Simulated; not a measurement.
`FC1C[SiH2][SiH2]1` + NH₃ → `NC1C[SiH2][SiH2]1` + H–F  (substitution at a C–F bond)

Calculated with an electronic-structure code (gas phase, PBE0-D4/def2-TZVP geometries, no zero-point term in ΔE). CCSD(T)/CBS adds triple-zeta CCSD(T) − MP2 to the extrapolated MP2 energy (def2 sets, frozen cores). This one scheme is used for every species. Each species was taken in one conformer, which may not be the lowest.

| species | CCSD/def2-TZVPP energy (Eh) |
| --- | --- |
| `FC1C[SiH2][SiH2]1` | -758.05420 |
| NH₃ | -56.46834 |
| `NC1C[SiH2][SiH2]1` | -714.19070 |
| H–F | -100.33828 |

(1) Work out ΔE.

Largest T1 diagnostic among the species: 0.013.

Results:

(1) ΔE = (-714.19070) + (-100.33828) − (-758.05420) − (-56.46834) = -0.00644 Eh = -16.9 kJ/mol. CCSD(T)/CBS gives -20.5 kJ/mol.

In def2-TZVPP, CCSD(T) changes the Hartree–Fock value by −19.2 kJ/mol (the triples alone add −2.1 kJ/mol) and MP2 changes it by −28.9 kJ/mol. The D4 term adds −7.4 kJ/mol with B3LYP and −4.1 kJ/mol with PBE0; it sums over pairs of atoms, weighted by their polarisabilities, and B3LYP, whose exchange is more repulsive, gets the larger term. From PBE to PBE0 (25 % exact exchange), in def2-TZVPP and without D4, ΔE moves by −4.4 kJ/mol.

B3LYP here is the variant with VWN-RPA as its local correlation; programs differ in this.

Wall times of runs on species here (2 to 14 atoms): PBE0-D4/def2-TZVPP single point (4 runs), 0.15 to 4.6 s each; CCSD(T)/def2-TZVPP single point (4 runs), 0.25 s to 14 min each. They ran on 2 to 4 threads of AMD EPYC 7R13 or Arm Neoverse V1 (where recorded). Some hosts were shared with other jobs. The program was a development build.
